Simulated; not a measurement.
Reactions of `CB(C)N[SiH3]`.

Computed with an electronic-structure code on PBE0-D4/def2-TZVP structures; ΔE is electronic, products minus reactants. CCSD(T)/CBS is the MP2 limit (def2-TZVPP, def2-QZVPP) plus CCSD(T) − MP2 in def2-TZVPP, frozen cores. This one scheme is used for every species. Functionals use def2-TZVPP. Open shells (•) are unrestricted, without spin–orbit coupling. Each species was taken in one conformer, which may not be the lowest.

| reaction | HF/CBS(def2) (kJ/mol) | PBE0-D4 (kJ/mol) | CCSD(T)/CBS(def2) (kJ/mol) |
| --- | --- | --- | --- |
| `CB(C)N[SiH3]` → `CBN[SiH2]C` | -2 | -3 | -3 |
| `CB(C)N[SiH3]` → `CBNC[SiH3]` | 133 | 123 | 130 |
| `CB(C)N[SiH3]` + `CCO` → `CCO[SiH3]` + `CB(C)N` | -60 | -46 | -49 |
| `CB(C)N[SiH3]` + `NCCO` → `OCCN[SiH3]` + `CB(C)N` | -6 | -8 | -5 |
| `CB(C)N[SiH3]` + `NCF` → `CNCF` + `CBN[SiH3]` | 65 | 75 | 75 |
| `CB(C)N[SiH3]` + `C=S` → `CB(C)C=S` + `N[SiH3]` | 107 | 100 | 106 |
| `CB(C)N[SiH3]` → `C[B]C`• + `[NH][SiH3]`• | 462 | 588 | 609 |
| `CB(C)N[SiH3]` + H₂ → `CBC` + `N[SiH3]` | 83 | 111 | 113 |
| `CB(C)N[SiH3]` → `BCN[SiH2]C` | 213 | 221 | 223 |
| `CB(C)N[SiH3]` → `BN([SiH3])CC` | 112 | 119 | 114 |

Largest T1 diagnostic: 0.016, for `C=S`.

Wall times of runs on species here (2 to 15 atoms): PBE0-D4/def2-TZVPP single point (20 runs), 0.05 to 7.5 s each; PBE0-D4/def2-TZVP vibrational analysis (17 runs), 0.15 s to 7.2 min each. They ran on 2 to 4 threads of various AMD EPYC, Arm Neoverse and Intel Xeon processors (where recorded). Some hosts were shared with other jobs. The program was a development build.
